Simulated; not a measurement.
The gradient vanishes at this geometry of C2H10Si2 (drawn as CC[SiH2][SiH3]) (point group C1).

```xyz
14

C     -0.5732     0.3830    -2.1013
C     -0.9981    -0.0083    -0.6784
Si     0.3749    -0.8681     0.3333
Si     0.9620     0.3203     2.2914
H      0.2776     1.0802    -2.0916
H     -1.3964     0.8724    -2.6439
H     -0.2649    -0.4959    -2.6862
H     -1.3380     0.8820    -0.1265
H     -1.8622    -0.6907    -0.7129
H     -0.0492    -2.2524     0.7282
H      1.6014    -1.0198    -0.5188
H      0.1291     1.5617     2.4116
H      2.4005     0.7366     2.2718
H      0.7364    -0.5010     3.5233
```
Charge 0, spin multiplicity 1.

Q: A frequency calculation with PBE/def2-TZVP, restricted follows. What does it show?

A: Saddle of order 2, 99i, 72i cm⁻¹. Harmonic wavenumbers (cm⁻¹): 99i, 72i, 132, 226, 237, 360, 410, 488, 535, 625, 657, 707 (the lowest ones). The lowest imaginary mode moves mainly H14, H13, H12. Stepping along it and relaxing lowers the energy by 2.60 kcal/mol: the bonds are kept (that point against this one: another conformation, C–C–Si–Si torsions 180° against 119°), and the point group is then Cs (minimum).
